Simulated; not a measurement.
Species: Sc IV. Configuration: [Ar]. All-electron calculation, Dirac Kohn-Sham, PBE, spin-unpolarised, spherical densities, point nucleus; speed of light set to 411.108 atomic units (3 times the physical value, a model run). Program: a radial shooting solver on a logarithmic mesh with Libxc functionals.

Normalised radial functions P(r) = r R(r) (large component), r in bohr:

| r | 2p1/2 | 3p3/2 |
|---|---|---|
| 0.008642 | 0.0199 | 0.0071 |
| 0.009744 | 0.0249 | 0.0089 |
| 0.0109 | 0.0308 | 0.0110 |
| 0.01229 | 0.0385 | 0.0137 |
| 0.01385 | 0.0481 | 0.0172 |
| 0.0155 | 0.0592 | 0.0211 |
| 0.01747 | 0.0736 | 0.0263 |
| 0.01954 | 0.0901 | 0.0322 |
| 0.02204 | 0.1116 | 0.0399 |
| 0.02484 | 0.1377 | 0.0492 |
| 0.02779 | 0.1671 | 0.0598 |
| 0.03133 | 0.2049 | 0.0732 |
| 0.03533 | 0.2500 | 0.0893 |
| 0.03951 | 0.2997 | 0.1070 |
| 0.04455 | 0.3621 | 0.1292 |
| 0.05023 | 0.4348 | 0.1549 |
| 0.05618 | 0.5127 | 0.1824 |
| 0.06335 | 0.6072 | 0.2155 |
| 0.07085 | 0.7059 | 0.2497 |
| 0.07989 | 0.8220 | 0.2895 |
| 0.09007 | 0.9475 | 0.3317 |
| 0.1007 | 1.0709 | 0.3721 |
| 0.1136 | 1.2065 | 0.4148 |
| 0.1281 | 1.3407 | 0.4544 |
| 0.1433 | 1.4594 | 0.4857 |
| 0.1615 | 1.5727 | 0.5098 |
| 0.1807 | 1.6586 | 0.5195 |
| 0.2037 | 1.7217 | 0.5121 |
| 0.2297 | 1.7476 | 0.4819 |
| 0.2569 | 1.7333 | 0.4296 |
| 0.2896 | 1.6737 | 0.3453 |
| 0.3266 | 1.5687 | 0.2310 |
| 0.3653 | 1.4337 | 0.0986 |
| 0.4118 | 1.2572 | -0.0664 |
| 0.4643 | 1.0594 | -0.2480 |
| 0.5194 | 0.8679 | -0.4231 |
| 0.5856 | 0.6691 | -0.6051 |
| 0.655 | 0.5009 | -0.7582 |
| 0.7385 | 0.3474 | -0.8912 |
| 0.8327 | 0.2258 | -0.9800 |
| 0.9314 | 0.1416 | -1.0160 |
| 1.05 | 0.0795 | -1.0019 |
| 1.184 | 0.0408 | -0.9373 |
| 1.324 | 0.0201 | -0.8399 |
| 1.493 | 0.0084 | -0.7089 |
| 1.684 | 0.0031 | -0.5656 |
| 1.883 | 0.0011 | -0.4345 |
| 2.123 | 0.0003 | -0.3082 |
| 2.375 | 0.0001 | -0.2102 |
| 2.677 | 0.0000 | -0.1294 |
| 3.019 | 0.0000 | -0.0729 |
| 3.377 | 0.0000 | -0.0391 |
| 3.807 | 0.0000 | -0.0180 |

2p1/2: eigenvalue -421.28 eV, 0 radial nodes, <r> = 0.308 bohr, 90 % of the charge inside 0.507 bohr. 3p3/2: eigenvalue -64.555 eV, 1 radial node at r = 0.393 bohr, <r> = 1.13 bohr, 90 % of the charge inside 1.73 bohr.

The run behind this took 0.09 s of wall time on one thread (processor not recorded).
